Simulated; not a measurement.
`C=CB(N)CF` + `FC[SiH3]` → `C=CB(N)[SiH3]` + `FCCF`  (formal exchange of groups at a B–C bond)

Computed with an electronic-structure code on PBE0-D4/def2-TZVP structures; ΔE is electronic, products minus reactants. CCSD(T)/CBS adds triple-zeta CCSD(T) − MP2 to the extrapolated MP2 energy (def2 sets, frozen cores). Functionals use def2-TZVPP. B3LYP here is the variant with VWN-RPA as its local correlation; programs differ in this. Each species was taken in one conformer, which may not be the lowest.

`C=CB(N)CF`:

Z-matrix (Å, degrees):
```
C
F 1 1.392
B 1 1.586 2 112.7
H 1 1.098 2 107.2 3 122.2
H 1 1.098 2 107.4 3 -123.5
C 3 1.558 1 120.9 2 6.5
N 3 1.396 1 118.2 2 -174.0
C 6 1.332 3 124.0 1 -150.5
H 6 1.088 3 118.3 1 25.5
H 7 1.006 3 122.4 1 -174.9
H 7 1.006 3 124.0 1 3.4
H 8 1.086 6 122.5 3 177.7
H 8 1.088 6 121.8 3 -0.7
```

`FC[SiH3]`:

Cartesian coordinates in Å:
```
F 0.537 -1.393 -1.232
C -0.020 -0.147 -0.961
Si -0.006 0.191 0.903
H -1.041 -0.136 -1.357
H 0.555 0.609 -1.505
H -0.611 1.532 1.127
H 1.389 0.184 1.411
H -0.803 -0.840 1.614
```

`C=CB(N)[SiH3]`:

Cartesian coordinates in Å:
```
C -0.833 -2.054 0.589
C 0.087 -1.304 -0.018
B -0.071 0.229 -0.251
N -1.295 0.735 -0.677
Si 1.461 1.511 0.088
H -0.685 -3.111 0.791
H -1.772 -1.631 0.938
H 1.022 -1.791 -0.294
H -1.483 1.714 -0.806
H -2.077 0.138 -0.900
H 1.909 1.470 1.510
H 2.648 1.169 -0.749
H 1.089 2.924 -0.221
```

`FCCF`:

```xyz
8

F     0.068    1.042    1.413
C     0.516    0.494    0.231
C    -0.435   -0.551   -0.267
F    -1.600    0.023   -0.725
H     0.618    1.300   -0.502
H     1.496    0.039    0.410
H     0.028   -1.099   -1.095
H    -0.690   -1.250    0.535
```

**Question.** Is it downhill or uphill in electronic energy at CCSD(T)/CBS, and by how much? (Estimate.)

**Answer.** Computed: Uphill: ΔE = +6.7 kJ/mol.

**Question.** What do these levels give: PBE0, B3LYP, HF/def2-TZVPP, CCSD/def2-TZVPP, MP2/def2-QZVPP, MP2/CBS(def2)? (An estimate is asked.)

**Answer.** The program gave: PBE0 1.6, B3LYP 9.5, HF/def2-TZVPP 10.6, CCSD/def2-TZVPP 5.7, MP2/def2-QZVPP 8.2, MP2/CBS(def2) 9.1 kJ/mol.

Largest T1 diagnostic among the species: 0.013.

In def2-TZVPP, CCSD(T) changes the Hartree–Fock value by −6.5 kJ/mol (the triples alone add −1.6 kJ/mol) and MP2 changes it by −4.1 kJ/mol.

Wall-clock times of runs on species here (8 to 13 atoms): PBE0-D4/def2-TZVPP single point (4 runs), 1.4 to 3.5 s each; MP2/def2-QZVPP single point (4 runs), 6 to 45 s each; PBE0-D4/def2-TZVP relaxation (4 runs), 5.5 to 73 s each; PBE0-D4/def2-TZVP vibrational analysis (2 runs), 32 to 55 s each; CCSD(T)/def2-TZVPP single point (4 runs), 22 s to 5.8 min each. They ran on 2 to 4 threads of various Arm Neoverse and Intel Xeon processors. The hosts were shared, and the program was a development build.
